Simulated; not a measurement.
Q: Numerical settings for the actinium ion Ac3+, [Rn]. Calculated with a radial shooting solver on a logarithmic mesh with Libxc functionals: scalar-relativistic Kohn-Sham, BLYP, spin-polarised, spherical densities, finite nucleus; Fermi nuclear charge, rms radius 5.6697 fm. The defaults (mesh step 0.008 in ln r, mesh end at 40 bohr or more with all orbitals vanishing there, Anderson mixing 0.5 over 9 steps, residual threshold near 1e-9 with the energy settled to 1e-9 hartree or 1e-11 of itself, here a cap of 72 iterations) give E = -25691.407 hartree and 6p at -41.028 eV in 16 iterations. Run on one thread of a shared host, so times are rough (Intel(R) Xeon(R) Platinum 8488C): 0.4 s of CPU time, 0.4 s wall, 16 iterations on 2259 mesh points. One setting is changed at a time: mesh step in ln r 0.12; mesh step in ln r 0.012; mesh step in ln r 0.003; mesh end (bohr) 3; mesh end (bohr) 5; residual threshold 1e-16; residual threshold 1e-13; mixing 1; linear mixing, mixing 0.2; linear mixing, mixing 0.05; mixing history 20; iteration cap 5. Which runs fail to converge, and which converge to a wrong energy?

A: Not converged within the cap: mesh step in ln r 0.12; residual threshold 1e-16; residual threshold 1e-13; linear mixing, mixing 0.2; linear mixing, mixing 0.05; iteration cap 5. Settings that end as converged yet miss the energy by more than 1 mhartree: mesh end (bohr) 3 (+1.25 hartree); mesh end (bohr) 5 (+0.00794 hartree).
